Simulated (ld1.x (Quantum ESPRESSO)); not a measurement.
Varying the PAW potential for zirconium

Base potential:

```json
{
  "Element": "Zr (Z = 40)",
  "Generator": "ld1.x (Quantum ESPRESSO) 7.5",
  "Type": "PAW",
  "Functional": "PBE",
  "Relativity": "scalar-relativistic",
  "Frozen core": "[Kr]",
  "Valence charge": "4",
  "Reference configuration": "4d2 5s2 5p0",
  "Partial waves": "5s (bound): rcut 3.35, rcutus 3.65 bohr; 5s channel at 1.85 Ry: rcut 3.35, rcutus 3.65 bohr; 5p (bound, empty): rcut 2.95, rcutus 3.30 bohr; 5p channel at 0.35 Ry: rcut 2.95, rcutus 3.30 bohr; 4d (bound): rcut 1.75, rcutus 1.95 bohr; 4d channel at 0.4 Ry: rcut 1.75, rcutus 1.95 bohr",
  "Local potential": "all-electron potential smoothed inside 2.35 bohr (lloc = -1)",
  "Core correction": "Bessel-smoothed model core inside 1.55 bohr",
  "Augmentation charge": "PSQ, inside the norm-conserving radii"
}
```

Cutoffs, loose and tight: the cutoffs (Ry, on a coarse ladder) from which the occupation-weighted sum of valence levels, in a spherical-Bessel basis at the reference potential, stays within 10 and 1 mRy of its value at 400 Ry. They do not see the model core or the augmentation charge, which bear on the density cutoff. Test errors are all-electron minus pseudo excitation energies from the reference, over the configurations 4d2 5s1 5p0; 4d2 5s0 5p0; 4d1 5s0 5p0; 4d3 5s1 5p0; 4d2 5s1.5 5p0; 4d1 5s2 5p0; 4d3 5s0 5p0. A dash means not determined; rows that change the core or the reference have their own tests. The largest error is taken over the tests solved by every variant that gives reliable tests at all: 4d1 5s0 5p0; 4d1 5s2 5p0; 4d2 5s0 5p0; 4d2 5s1.5 5p0; 4d3 5s0 5p0.

A true bound ghost makes a file unfit for plane-wave use even where its test errors are small: the radial tests pick states by their node count and pass the ghost by. Where a test does run into it, the solver fails or the error is huge.

| change | outcome | cutoff, loose | cutoff, tight | bound ghosts | largest test error (meV) |
| --- | --- | --- | --- | --- | --- |
| base | generated | 25 Ry | 30 Ry | s, p | -367 |
| waves 5s (bound): rcut 2.38, rcutus 2.52 bohr; 5s channel at 1.85 Ry: rcut 2.38, rcutus 2.52 bohr | failed: run_pseudo: Errors in PS-KS equation | – | – | – | – |
| waves 5s (bound): rcut 3.22, rcutus 3.42 bohr; 5s channel at 1.85 Ry: rcut 3.22, rcutus 3.42 bohr | generated | 25 Ry | 30 Ry | s, p | -368 |
| waves 5s (bound): rcut 3.35, rcutus 4.04 bohr; 5s channel at 1.85 Ry: rcut 3.35, rcutus 4.04 bohr | generated | 25 Ry | 30 Ry | s, p | -368 |
| waves 5s (bound): rcut 3.35, rcutus 4.36 bohr; 5s channel at 1.85 Ry: rcut 3.35, rcutus 4.36 bohr | failed: run_pseudo: Errors in PS-KS equation | – | – | – | – |
| waves 5s (bound): rcut 3.35, rcutus 4.90 bohr; 5s channel at 1.85 Ry: rcut 3.35, rcutus 4.90 bohr | failed: run_pseudo: Errors in PS-KS equation | – | – | – | – |
| waves 5s (bound): rcut 3.35, rcutus 5.46 bohr; 5s channel at 1.85 Ry: rcut 3.35, rcutus 5.46 bohr | failed: run_pseudo: Errors in PS-KS equation | – | – | – | – |

(1) What comes out with this change to the base: waves 5s (bound): rcut 2.68, rcutus 2.84 bohr; 5s channel at 1.85 Ry: rcut 2.68, rcutus 2.84 bohr?

Answers

(1) outcome: failed: new_paw_hamiltonian: negative rho. Cause: the pseudo-density turned negative during the self-consistent test, most likely because a state had been found with a wrong node count and its wave set to zero before.

Reading the sweep of the s radius (base included, trends over the rows without a ghost): Bound ghosts are found at 3.42, 3.65, 4.04 bohr. Every judged row has one, so this setting neither creates nor removes them. The generation fails at 2.52, 2.84, 4.36, 4.9, 5.46 bohr.

Cost: 8 timed runs behind this (5 unconverged or failed) lasted 0.52 to 3.6 s of wall time each (median 0.83 s), on one thread (processor not recorded).
